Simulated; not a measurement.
The dysprosium ion Dy3+, configuration [Xe] 4f9. Calculated with a radial shooting solver on a logarithmic mesh with Libxc functionals: scalar-relativistic Kohn-Sham, r2SCAN, spin-unpolarised, spherical densities, finite nucleus; meta-GGA in the generalised Kohn-Sham scheme; Fermi nuclear charge, rms radius 5.2218 fm.

Unscreened Slater integrals over Kohn-Sham orbitals (eV).

| integral | value |
|---|---|
| F0(4f,4f) | 31.552 |
| F2(4f,4f) | 14.835 |
| F4(4f,4f) | 9.2755 |
| F6(4f,4f) | 6.6641 |
| F0(4f,5p) | 19.896 |
| F2(4f,5p) | 6.8482 |
| G2(4f,5p) | 3.5712 |
| G4(4f,5p) | 2.7547 |
| F0(4f,5s) | 22.231 |
| G3(4f,5s) | 4.1503 |
| F0(4f,4d) | 35.260 |
| F2(4f,4d) | 16.808 |
| F4(4f,4d) | 10.709 |
| G1(4f,4d) | 19.724 |
| G3(4f,4d) | 12.388 |
| G5(4f,4d) | 8.7589 |
| F0(5p,5p) | 16.612 |
| F2(5p,5p) | 8.9946 |
| F0(5p,5s) | 17.710 |
| G1(5p,5s) | 11.898 |
| F0(5p,4d) | 20.791 |
| F2(5p,4d) | 5.7475 |
| G1(5p,4d) | 1.5747 |
| G3(5p,4d) | 1.5363 |
| F0(5s,5s) | 19.134 |
| F0(5s,4d) | 23.474 |
| G2(5s,4d) | 2.4169 |
| F0(4d,4d) | 40.313 |
| F2(4d,4d) | 20.510 |
| F4(4d,4d) | 13.728 |

Derived for the open shells (J is the average intra-shell exchange parameter used in DFT+U). 4f: F4/F2 = 0.625, F6/F2 = 0.449, J = (286 F2 + 195 F4 + 250 F6)/6435 = 1.199 eV.

Run time: the run behind this needed 0.13 s of wall time on one thread (processor not recorded).
